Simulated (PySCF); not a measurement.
## Does the structure fit the spectrum?

A compound C7H10 gives the data below (simulated from a calculation) and was assigned the structure `C=C1C=C1CCC`.

¹³C{¹H} NMR (computed): δ 144.4 (CH, 2C), 52.7 (CH2), 45.0 (CH, 2C), 27.2 (CH2, 2C).

¹H NMR (600 MHz, computed): δ 6.38 (m, 2H), 2.75 (m, 2H), 1.75 (m, 2H), 1.42 (m, 1H), 1.06 (m, 2H), 1.02 (m, 1H).

Gas phase, one conformer, rapidly exchanging positions averaged, non-relativistic Hamiltonian. Geometry: GFN2-xTB; shieldings: GIAO PBE0/pcSseg-1; PySCF.

Referencing at the same level of theory: ¹H and ¹³C vs TMS.

Task: Compare with the shifts computed for the proposed structure, pairing carbons in order of shift.

Result: Atoms are numbered as in `[CH2:1]=[C:2]1[CH:3]=[C:4]1[CH2:5][CH2:6][CH3:7]`; H(Xn) means a hydrogen on atom n.

```
atom  computed for proposal  given list  difference
  C4                  156.0       144.4       +11.6
  C3                  133.0       144.4       -11.4
  C2                  127.5        52.7       +74.8
  C1                   62.3        45.0       +17.3
  C5                   32.5        45.0       -12.5
  C6                   24.4        27.2        -2.8
  C7                   16.6        27.2       -10.6
```

The rms difference is 30.3 ppm and the largest +74.8 ppm at C2 (fully substituted alkene carbon). The proposal also would give 7 carbon signals, not 4. The carbon types in order of shift don't match either: C, CH, C, CH2, CH2, CH2, CH3 for the proposal against CH, CH, CH2, CH, CH, CH2, CH2 in the data. The proposal doesn't fit.

Task: Which isomer fits?

Result: SMILES C1=C[C@H]2CC[C@@H]1C2.

- Carbon types of the structure: 4 × CH, 3 × CH2, which accounts for all hydrogens.
- δC 144.4: alkene CH; an sp2 carbon of a C=C bond.
- δC 52.7, 27.2: sp3 CH2 in a ring; aliphatic region, no heteroatom directly attached.
- δC 45.0: allylic sp3 CH; aliphatic region, no heteroatom directly attached.
- δH 6.38: hydrogen on an alkene CH; attached to an sp2 carbon and in the plane of the double bond.

Other isomers checked: C=C1CC/C1=C\C (rms 37.1 ppm).

This is the structure that produced the data.

Shifts are as computed. Against solution values, carbons near 30 ppm lie about +3 ppm off and those near 130 ppm about +5 ppm. Of 1211 compounds with measured shifts, 218 miss one by over three times the rms of a fit or turn the order of signals round; such compounds aren't used in these exercises. Multiplicities follow the n + 1 count of equivalent neighbours, as no J values were calculated; m marks all less simple cases, F and P coupling included.

Run times: 3 timed runs behind this (PBE0/pcSseg-1 NMR shielding; inputs of 17 atoms) took 15 to 18 s of wall time each, on one thread (processor not recorded).
